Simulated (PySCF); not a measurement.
**Ionisation energy along the 35-electron series**

Calculated with PySCF 2.14 and a two-component X2C-1e Hamiltonian (Gaussian nucleus, no Breit or QED terms), each ion in its own even-tempered basis scaled to its charge; GMP2 freezes [Ne] and drops the highest virtual spinors. Values in eV. NIST values: (m) measured, (s) semi-empirical, (t) theoretical.

| ion | configuration | GHF (screened spin-orbit) | GMP2 (screened spin-orbit) | NIST |
| --- | --- | --- | --- | --- |
| Bh⁷²⁺ | [Ar] 3d10 4s2 4p5 | 5628.6 | 5630.1 | 5640 ± 70 (t) |
| Mt⁷⁴⁺ | [Ar] 3d10 4s2 4p5 | 5923.3 | 5924.7 | 5930 ± 90 (t) |

**Question.** Fill in the row of Hs⁷³⁺.

**Answer.** configuration: [Ar] 3d10 4s2 4p5; GHF (screened spin-orbit): 5773.4; GMP2 (screened spin-orbit): 5774.9; NIST: 5780 ± 90 (t).
